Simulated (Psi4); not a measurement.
C₄H₈InN (SMILES C=[CH][In]([NH2])[CH]=C), singlet, geometry from GFN2-xTB (such geometries of metal compounds can be far from the true shape) (core potentials on In).

Input for Psi4:
```
memory 2 GB

molecule {
0 1
  In    0.08529475    0.11908065    0.32089811
  C     0.09811326    1.66450235   -1.27824762
  C    -0.32093860    1.43666180   -2.51012691
  H     0.43708772    2.65961471   -0.99896076
  H    -0.33812478    2.20920171   -3.27239261
  H    -0.67174654    0.46373085   -2.82704178
  C    -0.28514118   -2.06476453    0.14441110
  C    -0.24947573   -2.73577268   -0.99295211
  H    -0.50055647   -2.58815046    1.07334622
  H    -0.43112112   -3.80474113   -1.04423986
  H    -0.03472981   -2.25598385   -1.93807541
  N     0.12691175    0.82225887    2.24602699
  H     0.55390427    1.72639167    2.41369205
  H     0.46211557    0.19541098    2.96896938
}

set basis def2-svpd

energy('pbe0')
print_variables()
```

Predict the total energy from PBE0/def2-SVPD run with Psi4.

-401.647040 Ha

What is the computed nuclear repulsion energy (PBE0/def2-SVPD)?

292.5670 Eh

Predict the dipole moment from PBE0/def2-SVPD.

1.04 D

What number of basis functions does PBE0/def2-SVPD give?

196

Roughly what does it cost on one core?

about 60 core-seconds (a rough figure).
